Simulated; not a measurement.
Reactions of `CB(O)CN`.

Isolated molecules relaxed with PBE0-D4/def2-TZVP; ΔE leaves out vibrations. CBS: MP2 limit from def2 TZ/QZ plus the TZ coupled-cluster correction, frozen cores. This one scheme is used for every species. DFT in def2-TZVPP. B3LYP here is the variant with VWN-RPA as its local correlation; programs differ in this. For Br, Se outer-core shells are correlated without core-valence functions, which leaves a few kJ/mol of doubt a bond. Scalar relativity is left out up to krypton. Each species was taken in one conformer, which may not be the lowest.

```csv
reaction,B3LYP-D4 (kJ/mol),B2PLYP (kJ/mol),CCSD/CBS(def2) (kJ/mol),CCSD(T)/CBS(def2) (kJ/mol)
`CB(O)CN` + `O[SiH2]N[SiH3]` → `CN([SiH3])[SiH2]O` + `NCBO`,71,74,78,75
`CB(O)CN` + `C[CH2][Al]([OH])[SH]` → `C[CH2][Al]([SH])[O]C` + `NCBO`,82,86,93,92
`CB(O)CN` + CH₃SH → `CSB(C)O` + CH₃NH₂,-77,-77,-74,-77
`CB(O)CN` + propane → `CC(C)CN` + `CBO`,27,26,24,22
`CB(O)CN` + HBr → `CB(O)Br` + CH₃NH₂,-94,-98,-95,-96
`CB(O)CN` + `OCS` → `CB(O)SCO` + CH₃NH₂,-84,-83,-79,-83
`CB(O)CN` + `[SiH3]S` → `NCS[SiH3]` + `CBO`,43,44,47,45
`CB(O)CN` + `C=[Se]` → `CB(O)C=[Se]` + CH₃NH₂,-36,-36,-33,-35
```

Largest T1 diagnostic: 0.015, for `C=[Se]`.

Wall-clock times of runs on species here: PBE0-D4/def2-TZVP vibrational analysis (13 runs), 3.5 s to 4.1 min each. They ran on 2 to 4 threads of various AMD EPYC, Arm Neoverse and Intel Xeon processors (where recorded), plus one NVIDIA H100 GPU for one of the runs. Some shared hosts and GPUs; development build.
